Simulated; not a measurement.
Valence configurations of the protactinium ion Pa3+ (all share [Rn]). Calculated with a radial shooting solver on a logarithmic mesh with Libxc functionals: scalar-relativistic Kohn-Sham, PBE, spin-polarised, spherical densities, point nucleus; open shells are filled with parallel spins first (spin-orbit coupling, left out, can overturn this in heavy ions). Energies are relative to 5f2; eigenvalues in eV for spin up.

| valence | E (eV) | moment (Bohr magnetons) | e(5f) | e(6d) | e(7p) | e(7s) |
|---|---|---|---|---|---|---|
| 5f2 | 0.000 | 2 | -24.762 | - | - | - |
| 5f1.5 6d0.5 | 1.520 | 2 | -26.369 | -22.972 | - | - |
| 5f1 6d1 | 3.458 | 2 | -28.015 | -23.762 | - | - |
| 5f1 7s1 | 4.640 | 2 | -29.761 | - | - | -23.676 |
| 5f1 6d0.5 7p0.5 | 7.039 | 2 | -29.474 | -24.745 | -17.458 | - |
| 6d1 7s1 | 10.478 | 2 | - | -26.526 | - | -24.653 |
| 7s2 | 13.166 | 0 | - | - | - | -25.026 |

NIST lists [Rn] 5f2 as the ground configuration; this level of theory agrees among the configurations tried. The energies are those of spherical high-spin densities, not of single terms.

Run times: 7 timed runs behind this took 0.34 to 0.37 s of wall time each (median 0.35 s), on one thread (processor not recorded).
